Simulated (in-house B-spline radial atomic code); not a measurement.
**Lr XXXVIII (Lr37+): [Kr] 4d10 4f14 5s2 5p4**

Computed with a radial B-spline atomic code at the basis-set limit: Dirac-Kohn-Sham LDA exchange-only, spherical fractional occupations, Fermi nucleus of rms radius 5.94651 fm.

Effective charges: Z_r = [3n² - l(l+1)]/(2<r>) from the radius, Z_e = n√(-2ε) from the energy, and Slater's rules. Values are occupation-weighted means over j. An effective charge above Z reflects the relativistic contraction of the inner shells.

| shell | electrons | ε (eV) | <r> (bohr) | Z_r | Z_e | Slater |
| --- | --- | --- | --- | --- | --- | --- |
| 1s | 2 | -154390 | 0.01144 | 131.10 | 106.53 | 102.70 |
| 2s | 2 | -31163 | 0.04706 | 127.49 | 95.72 | 98.85 |
| 2p | 6 | -25726 | 0.04523 | 110.56 | 86.97 | 98.85 |
| 3s | 2 | -9032.4 | 0.1233 | 109.53 | 77.30 | 91.75 |
| 3p | 6 | -7530.6 | 0.1288 | 97.06 | 70.58 | 91.75 |
| 3d | 10 | -6146.9 | 0.1198 | 87.64 | 63.77 | 81.85 |
| 4s | 2 | -3290.2 | 0.2635 | 91.07 | 62.20 | 75.25 |
| 4p | 6 | -2787.1 | 0.2851 | 80.68 | 57.25 | 75.25 |
| 4d | 10 | -2273.7 | 0.2957 | 71.03 | 51.71 | 63.85 |
| 4f | 14 | -1818.6 | 0.281 | 64.05 | 46.25 | 52.45 |
| 5s | 2 | -1578.7 | 0.5007 | 74.90 | 53.86 | 46.05 |
| 5p | 4 | -1388.3 | 0.5442 | 67.08 | 50.51 | 46.05 |

The least bound orbital is 5p3/2 at -1338 eV, and it is also the most diffuse (<r> = 0.5628 bohr).

Spin-orbit splittings of the orbital energies (j = l + 1/2 above j = l - 1/2 when positive): 2p 6826 eV, 3p 1624 eV, 3d 305.4 eV, 4p 457.3 eV, 4d 81.02 eV, 4f 23.55 eV, 5p 151.9 eV.

For the 1s electron the small component carries 16.6 % of the norm, the zero-frequency Breit interaction raises the level by 765.4 eV, self-energy by 564.6 eV, and vacuum polarisation lowers it by 168.9 eV.

The density falls to 0.001 bohr⁻³ at 1.245 bohr; Σ<r²> = 5.2185 bohr² gives, by the non-relativistic formula and without the paramagnetism of open shells, a Langevin diamagnetic susceptibility of -4.133×10⁻⁶ cm³/mol.

The calculation behind this needed 0.87 s on one thread (processor not recorded).
